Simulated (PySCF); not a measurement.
Ranking problems on computed properties.

All species are isolated and taken at one optimised geometry (atoms past krypton carry core potentials, spin–orbit coupling is left out); the electronic structure was computed with PySCF and density fitting.

Dipoles, sizes and rotational constants follow the conformer. The torsions of the flexible species, by atom-mapped SMILES:
- `[Cl:1][CH2:2][CH:3]=[Se:4]`: Cl1–C2–C3–Se4 135°
- `[CH3:1][S:2](=[O:3])(=[O:4])/[CH:5]=[CH:6]\[CH:7]1[CH2:8][CH2:9][CH2:10]1`: C1–S2–C5–C6 -178°, C5–C6–C7–C8 -159°
- `[CH3:1][C+:2]([CH3:3])[CH:4]1[CH2:5][CH2:6]1`: C1–C2–C4–C5 -34°
- `[Cl:1][CH2:2][C@@H:3]1[CH2:4][O:5]1`: Cl1–C2–C3–C4 -92°
- `[O:1]=[CH:2][CH2:3][CH2:4][Cl:5]`: O1–C2–C3–C4 0°, C2–C3–C4–Cl5 180°

The conformers of `C[C+]1CCCC1` aren't listed.

(1) Rank by smallest rotational constant, highest first (PBE0-D3(BJ)/def2-SVP).
A. `[F][Sn]([CH3])([F])[F]`
B. `CC1(C)C(C)(C)C1(F)F`
C. `CS(=O)(=O)/C=C\C1CCC1`
D. `Cl[Si](Cl)(Cl)[GeH3]`
E. `ClCC=[Se]`

(2) Give the two extremes of that set in cm⁻¹.

(3) Rank by static isotropic polarisability, lowest first (CAM-B3LYP/def2-SVPD at PBE0-D3(BJ)/def2-SVP geometries).
A. `CS(=O)(=O)/C=C\C1CCC1`
B. `[CH3][Sn]([F])([F])[F]`
C. `C[C+](C)C1CC1`
D. `[PH3]->[Cu][SH]`
E. `ClC[C@@H]1CO1`

(4) By how much do the two ends of that ranking differ?

(5) Rank by electronic spatial extent ⟨r²⟩ about the centre of nuclear charge, lowest first (CAM-B3LYP/def2-SVPD at PBE0-D3(BJ)/def2-SVP geometries).
A. `CS(=O)(=O)/C=C\C1CCC1`
B. `ClC[C@@H]1CO1`
C. `C[C+](C)C1CC1`
D. `N#C[C@@H]1[Se][C@@H](F)[C@H]1F`
E. `[PH3]->[Cu][SH]`
F. `O=CCCCl`

(6) By how much do the two ends of that ranking differ?

(7) Rank by HOMO–LUMO gap, highest first (CAM-B3LYP/def2-SVPD at PBE0-D3(BJ)/def2-SVP geometries).
A. `C(CC=O)Cl`
B. `[CH3][Sn]([F])([F])[F]`
C. `[PH3]->[Cu][SH]`
D. `[F][Au]<-[P](F)(F)F`
E. `C[C+](C)C1CC1`
F. `C[C+]1CCCC1`

(8) By how much do the two ends of that ranking differ?

(9) Rank by HOMO energy, lowest first (CAM-B3LYP/def2-SVPD at PBE0-D3(BJ)/def2-SVP geometries).
A. `[PH3]->[Cu][SH]`
B. `[F][Au]<-[P](F)(F)F`
C. `CS(=O)(=O)/C=C\C1CCC1`
D. `O=CCCCl`
E. `[CH3][Sn]([F])([F])[F]`

(10) Rank by dipole moment, lowest first (CAM-B3LYP/def2-SVPD at PBE0-D3(BJ)/def2-SVP geometries).
A. `[F][Au]<-[P](F)(F)F` (Au(PF3)F)
B. 3-chloropropanal (`O=CCCCl`)
C. alpha-epichlorohydrin (`ClC[C@@H]1CO1`)
D. SnMeF3 (`[CH3][Sn]([F])([F])[F]`)
E. `[PH3]->[Cu][SH]` (Cu(PH3)(SH))

Answers

(1) A (2.581 GHz), B (1.556 GHz), E (1.057 GHz), D (0.792 GHz), C (0.619 GHz).

(2) `CS(=O)(=O)/C=C\C1CCC1`: 0.0207 cm⁻¹; `[CH3][Sn]([F])([F])[F]`: 0.0861 cm⁻¹.

(3) B (47.3 au), E (53.0 au), C (68.4 au), D (76.4 au), A (109.2 au).

(4) By 61.9 au, between `CS(=O)(=O)/C=C\C1CCC1` and `[CH3][Sn]([F])([F])[F]`.

(5) B (611 bohr²), C (637 bohr²), F (714 bohr²), E (744 bohr²), D (1252 bohr²), A (1985 bohr²).

(6) By 1374 bohr², between `CS(=O)(=O)/C=C\C1CCC1` and `ClC[C@@H]1CO1`.

(7) B (10.56 eV), D (9.69 eV), A (9.43 eV), E (8.82 eV), F (8.56 eV), C (7.05 eV).

(8) By 3.51 eV, between `[CH3][Sn]([F])([F])[F]` and `[PH3]->[Cu][SH]`.

(9) E (-11.80 eV), B (-10.52 eV), D (-9.34 eV), C (-9.06 eV), A (-7.09 eV).

(10) C (0.52 D), B (2.07 D), A (4.28 D), D (5.04 D), E (7.59 D).

Wall time of the runs: PBE0-D3(BJ)/def2-SVP geometry optimisation (5 runs, 7 to 22 atoms), 9.6 s to 4.9 min each; TDDFT CAM-B3LYP/def2-SVPD (9 runs, 6 to 22 atoms), 9.7 s to 12 min each. They ran on one thread of various AMD EPYC, Arm Neoverse and Intel Xeon processors (where recorded). The times give a sense of scale, and aren't a controlled comparison. Some hosts were shared with other jobs, which can slow a run.
